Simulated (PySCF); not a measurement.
**A survey of 33S NMR shifts**

Isolated molecule, fast rotation and ring inversion assumed for equivalent nuclei, one computed conformer, non-relativistic Hamiltonian. Geometry from GFN2-xTB; NMR shieldings at PBE0/pcSseg-1/GIAO; PySCF.

Shieldings were converted by a linear fit to measured shifts: 33S (scatter 33.3 ppm rms vs sulfate, solution or neat liquid). A few per cent of atoms miss by over 2 rms, more outside the fitted compound classes.

Question: Give the 33S shifts of `C#Cc1csc(C(=O)Cl)c1`, `FC(F)(F)Sc1ccc(Cl)s1`, `CO[SiH2]S[Si@H](C)O`, `CO[SiH2][Si@H](O)SC`, `CS[SiH2]C[SiH](O)O`, `CC#CCSS/C=C\C=O`.

Answer: 
```
                                                            compound                environment  δ (ppm)
                                                 C#Cc1csc(C(=O)Cl)c1       aromatic ring sulfur      -75
[F:1][C:2]([F:3])([F:4])[S:5][c:6]1[cH:7][cH:8][c:9]([Cl:10])[s:11]1  S11: aromatic ring sulfur      -46
[F:1][C:2]([F:3])([F:4])[S:5][c:6]1[cH:7][cH:8][c:9]([Cl:10])[s:11]1         S5: sulfide sulfur     -198
                                                 CO[SiH2]S[Si@H](C)O      sulfur bonded to 2 Si     -511
                                                 CO[SiH2][Si@H](O)SC     sulfur bonded to C, Si     -483
                                                  CS[SiH2]C[SiH](O)O     sulfur bonded to C, Si     -510
     [CH3:1][C:2]#[C:3][CH2:4][S:5][S:6]/[CH:7]=[CH:8]\[CH:9]=[O:10]       S5: disulfide sulfur     -167
     [CH3:1][C:2]#[C:3][CH2:4][S:5][S:6]/[CH:7]=[CH:8]\[CH:9]=[O:10]       S6: disulfide sulfur     -216
```

Question: Order these by 33S shift, lowest first.
A. CS[SiH2]OCO[SiH3]
B. COCS[SiH2]O[SiH3]
C. C1CSCCP1
D. C#Cc1ccc(C(=O)Cl)s1

Answer: A (-517 ppm, sulfur bonded to C, Si), B (-377 ppm, sulfur bonded to C, Si), C (-295 ppm, sulfide sulfur), D (-37 ppm, aromatic ring sulfur).

Cost: 10 timed runs behind this (PBE0/pcSseg-1 NMR shielding; inputs of 13 to 18 atoms) needed 19 s to 2.6 min of wall time each (median 1.7 min), on one thread of Intel Xeon at 2.5 GHz or Intel Xeon at 2.7 GHz (where recorded). Some hosts were shared with other jobs.
